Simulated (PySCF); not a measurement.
**Solvent effects on NMR parameters**

Geometry:
```json
{"atom": "C1", "x (Å)": "1.636", "y (Å)": "2.072", "z (Å)": "-0.075"}
{"atom": "N2", "x (Å)": "2.280", "y (Å)": "1.009", "z (Å)": "0.152"}
{"atom": "C3", "x (Å)": "1.674", "y (Å)": "-0.264", "z (Å)": "-0.119"}
{"atom": "C4", "x (Å)": "2.102", "y (Å)": "-1.319", "z (Å)": "0.873"}
{"atom": "C5", "x (Å)": "0.396", "y (Å)": "-0.391", "z (Å)": "-0.856"}
{"atom": "C6", "x (Å)": "-0.945", "y (Å)": "-0.389", "z (Å)": "-0.918"}
{"atom": "N7", "x (Å)": "-1.828", "y (Å)": "-0.144", "z (Å)": "0.094"}
{"atom": "C8", "x (Å)": "-1.335", "y (Å)": "0.241", "z (Å)": "1.388"}
{"atom": "C9", "x (Å)": "-3.191", "y (Å)": "0.194", "z (Å)": "-0.215"}
{"atom": "C10", "x (Å)": "1.613", "y (Å)": "-0.673", "z (Å)": "-1.589"}
{"atom": "F11", "x (Å)": "1.936", "y (Å)": "-1.955", "z (Å)": "-1.926"}
{"atom": "H12", "x (Å)": "2.119", "y (Å)": "3.041", "z (Å)": "0.111"}
{"atom": "H13", "x (Å)": "0.598", "y (Å)": "2.082", "z (Å)": "-0.463"}
{"atom": "H14", "x (Å)": "3.200", "y (Å)": "-1.351", "z (Å)": "0.928"}
{"atom": "H15", "x (Å)": "1.722", "y (Å)": "-1.082", "z (Å)": "1.879"}
{"atom": "H16", "x (Å)": "1.726", "y (Å)": "-2.307", "z (Å)": "0.578"}
{"atom": "H17", "x (Å)": "-1.422", "y (Å)": "-0.641", "z (Å)": "-1.872"}
{"atom": "H18", "x (Å)": "-2.108", "y (Å)": "0.056", "z (Å)": "2.148"}
{"atom": "H19", "x (Å)": "-1.051", "y (Å)": "1.311", "z (Å)": "1.438"}
{"atom": "H20", "x (Å)": "-0.448", "y (Å)": "-0.355", "z (Å)": "1.643"}
{"atom": "H21", "x (Å)": "-3.355", "y (Å)": "1.287", "z (Å)": "-0.296"}
{"atom": "H22", "x (Å)": "-3.868", "y (Å)": "-0.191", "z (Å)": "0.564"}
{"atom": "H23", "x (Å)": "-3.482", "y (Å)": "-0.262", "z (Å)": "-1.172"}
{"atom": "H24", "x (Å)": "2.018", "y (Å)": "0.035", "z (Å)": "-2.325"}
```

GIAO PBE0/pcSseg-1 in PySCF on one PBE0-D3(BJ)/def2-SVP conformer, non-relativistic, equivalent nuclei averaged. Solvents enter as an IEF-PCM continuum (chloroform with ε = 4.7, acetone with ε = 20.5) around the gas-phase geometry. Shifts are referred to TMS, CFCl3 computed in the same medium.

Gas phase, δ in ppm: C1 153.2, C6 144.9, C5 94.9, C10 78.6, C3 53.6, C8/C9 40.2, C4 24.4, F11 -199.3, H13 7.42, H12 7.08, H17 6.86, H24 3.78, H18/H19/H20/H21/H22/H23 2.62, H14/H15/H16 1.80. Dipole moment 4.69 D.

**Question.** How does each δ change in the continuum?

**Answer.** 
| atoms | environment | Δδ, chloroform | Δδ, acetone |
| --- | --- | --- | --- |
| C1 | C=N carbon | +4.8 | +6.8 |
| C6 | alkene carbon bearing nitrogen | +2.6 | +3.5 |
| C5 | β carbon of an enol-ether or enamine type C=C | -2.5 | -3.3 |
| C10 | three-membered-ring carbon | +0.7 | +0.9 |
| C3 | three-membered-ring carbon | +0.3 | +0.3 |
| C8/C9 | methyl carbon bonded to N | +0.4 | +0.6 |
| C4 | methyl carbon | +0.5 | +0.6 |
| F11 | fluorine on an sp3 carbon | -2.9 | -3.6 |
| H13 | hydrogen on a C=N carbon | +0.14 | +0.20 |
| H12 | hydrogen on a C=N carbon | +0.12 | +0.17 |
| H17 | hydrogen on an alkene carbon bearing nitrogen | +0.20 | +0.28 |
| H24 | hydrogen on a three-membered-ring carbon | +0.12 | +0.16 |
| H18/H19/H20/H21/H22/H23 | hydrogen on a methyl carbon bonded to N | +0.09 | +0.12 |
| H14/H15/H16 | hydrogen on a methyl carbon | -0.03 | -0.04 |

Changes are relative to the gas phase. The dipole moment becomes 5.79 D in chloroform, 6.21 D in acetone.

**Question.** Which of the listed nuclei move most (in ppm), and what does the model miss? (N and O are left out, as their reference compounds move with the solvent too.)

**Answer.** C1 (C=N carbon, +6.8 ppm) in acetone. A continuum only polarises the solute; specific hydrogen bonds, the anisotropy of aromatic solvents and changes of geometry or conformer are outside it.

Run times: 3 timed runs behind this (PBE0/pcSseg-1 NMR shielding; inputs of 24 atoms) took 20 s to 2.2 min of wall time each, on 1 to 2 threads of AMD EPYC 9R45 (where recorded). Some hosts were shared with other jobs, which can slow a run.
